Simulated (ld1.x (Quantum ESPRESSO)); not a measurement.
**Pseudopotential generation for francium: TM, PBE, scalar-relativistic.**

ld1.x (Quantum ESPRESSO) 7.5 was run on this input:

```
&input
   title='Fr', zed=87., rel=1, dft='PBE', iswitch=3,
   config='[Rn] 6d-2 7s1 7p0',
   nld=3, rlderiv=4.05, eminld=-3.0, emaxld=5.0, deld=0.02
 /
 &inputp
   pseudotype=2, tm=.true., lloc=0,
   nlcc=.false.,
   file_pseudopw='Fr.UPF', file_wfcaegen='ae.wfc', file_wfcncgen='nc.wfc', file_beta='beta', file_chi='chi'
 /
3
6P  2  1   6.00   0.00  3.75  3.75  0.0
6D  3  2  -2.00   0.45  3.75  3.75  0.0
7S  1  0   1.00   0.00  3.40  3.40  0.0
 &test
   configts(1)='6p6 7s1 7p0'
 /
```

Command:

```bash
ld1.x < Fr.in > Fr.out
```

The program printed (shortened: banner, matrices, multipoles, cross overlaps and the repeated all-electron block are left out):

```
Program LD1 v.7.5
     --------------------------- All-electron run ----------------------------

     Fr
     scalar relativistic calculation

     atomic number is 87.00
     dft =PBE   lsd =0 sic =0 latt =0  beta=0.20 tr2=1.0E-14
     Exchange-correlation= PBE
                           (   1   4   3   4   0   0   0)
     mesh =1287 r(mesh) = 100.39294 a.u. xmin = -7.00 dx = 0.01250
     1 Ry =  13.60569312 eV, c = 137.03599908

     n l     nl                  e(Ry)          e(Ha)          e(eV)
     1 0     1S 1( 2.00)     -7454.2557     -3727.1278   -101420.3152
     2 0     2S 1( 2.00)     -1363.6448      -681.8224    -18553.3321
     2 1     2P 1( 6.00)     -1152.1225      -576.0612    -15675.4247
     3 0     3S 1( 2.00)      -336.3703      -168.1851     -4576.5508
     3 1     3P 1( 6.00)      -276.7859      -138.3930     -3765.8646
     4 0     4S 1( 2.00)       -81.3830       -40.6915     -1107.2723
     4 1     4P 1( 6.00)       -61.8903       -30.9452      -842.0611
     3 2     3D 1(10.00)      -220.7715      -110.3858     -3003.7498
     5 0     5S 1( 2.00)       -16.3009        -8.1504      -221.7846
     5 1     5P 1( 6.00)       -10.5502        -5.2751      -143.5433
     4 2     4D 1(10.00)       -40.8189       -20.4095      -555.3701
     6 0     6S 1( 2.00)        -2.0914        -1.0457       -28.4553
     5 2     5D 1(10.00)        -4.2350        -2.1175       -57.6198
     4 3     4F 1(14.00)       -17.9464        -8.9732      -244.1736
     6 1     6P 1( 6.00)        -0.8972        -0.4486       -12.2075
     7 0     7S 1( 1.00)        -0.1594        -0.0797        -2.1693
     7 1     7P 1( 0.00)        -0.0445        -0.0223        -0.6055

     final scf error:  1.7E-15 reached in  26 iterations

     Etot =  -48517.208602 Ry,  -24258.604301 Ha, -660110.251428 eV

     Ekin =   55907.774861 Ry,   27953.887430 Ha,  760664.027947 eV
     Encl = -121919.753412 Ry,  -60959.876706 Ha,-1658802.750553 eV
     Eh   =   18350.519882 Ry,    9175.259941 Ha,  249671.542162 eV
     Exc  =    -855.749933 Ry,    -427.874967 Ha,  -11643.070984 eV

     normalization and overlap integrals

     s(1S/1S) =  1.000000  <r> =   0.0148  <r2> =    0.0003  r(max) =   0.0090
     s(2S/2S) =  1.000000  <r> =   0.0622  <r2> =    0.0046  r(max) =   0.0528
     s(2P/2P) =  1.000000  <r> =   0.0572  <r2> =    0.0040  r(max) =   0.0443
     s(3S/3S) =  1.000000  <r> =   0.1604  <r2> =    0.0295  r(max) =   0.1491
     s(3P/3P) =  1.000000  <r> =   0.1635  <r2> =    0.0310  r(max) =   0.1491
     s(4S/4S) =  1.000000  <r> =   0.3501  <r2> =    0.1382  r(max) =   0.3317
     s(4P/4P) =  1.000000  <r> =   0.3751  <r2> =    0.1597  r(max) =   0.3531
     s(3D/3D) =  1.000000  <r> =   0.1484  <r2> =    0.0258  r(max) =   0.1220
     s(5S/5S) =  1.000000  <r> =   0.7497  <r2> =    0.6284  r(max) =   0.7023
     s(5P/5P) =  1.000000  <r> =   0.8475  <r2> =    0.8070  r(max) =   0.7859
     s(4D/4D) =  1.000000  <r> =   0.3914  <r2> =    0.1764  r(max) =   0.3576
     s(6S/6S) =  1.000000  <r> =   1.7622  <r2> =    3.4830  r(max) =   1.5826
     s(5D/5D) =  1.000000  <r> =   1.0341  <r2> =    1.2213  r(max) =   0.9018
     s(4F/4F) =  1.000000  <r> =   0.3972  <r2> =    0.1863  r(max) =   0.3156
     s(6P/6P) =  1.000000  <r> =   2.2592  <r2> =    5.7989  r(max) =   1.9330
     s(7S/7S) =  1.000000  <r> =   5.5138  <r2> =   34.7146  r(max) =   4.5795
     s(7P/7P) =  1.000000  <r> =   8.5605  <r2> =   84.0923  r(max) =   7.0048

     ------------------------ End of All-electron run ------------------------

     --------------------- Generating NC pseudopotential ---------------------

      Generating local pot.: lloc=0, matching radius rcloc =   3.4000

      Wfc   6P  rcut= 3.797  Using Troullier-Martins method

      Wfc   6D  rcut= 3.797  Using Troullier-Martins method

     ------------------- End of pseudopotential generation -------------------

     Computing logarithmic derivative in   4.06682
     Computing logarithmic derivative in   4.06682
     Computing the partial wave expansion
       no projector for channel:   0
     R is outside the sphere for l=    1 j= 0.00
     R is outside the sphere for l=    2 j= 0.00

     ---------------------- Testing the pseudopotential ----------------------

     Fr
     scalar relativistic calculation

     atomic number is 87.00   valence charge is  7.00
     dft =PBE   lsd =0 sic =0 latt =0  beta=0.20 tr2=1.0E-14
     mesh =1287 r(mesh) = 100.39294 xmin = -7.00 dx = 0.01250

     n l     nl             e AE (Ry)        e PS (Ry)    De AE-PS (Ry)
     2 1     6P   1( 6.00)       -0.89723       -0.89723       -0.00000
     1 0     7S   1( 1.00)       -0.15944       -0.15944        0.00000
     3 1     7P   1( 0.00)       -0.04450       -0.04028       -0.00422

     eps = 6.8E-15  iter = 29

     Etot =  -48517.208602 Ry,  -24258.604301 Ha, -660110.251428 eV
     Etotps =   -21.554830 Ry,     -10.777415 Ha,    -293.268406 eV

     Ekin =       6.914896 Ry,       3.457448 Ha,      94.081947 eV
     Encl =     -28.353076 Ry,     -14.176538 Ha,    -385.763255 eV
     Ehrt =      17.164057 Ry,       8.582028 Ha,     233.528890 eV
     Ecxc =      -3.923315 Ry,      -1.961657 Ha,     -53.379419 eV
     Epseu=     -13.357391 Ry,      -6.678696 Ha,    -181.736568 eV

     ---------------------- End of pseudopotential test ----------------------
```

Generation and configuration tests took about 1.5 s on one core of a shared server CPU.
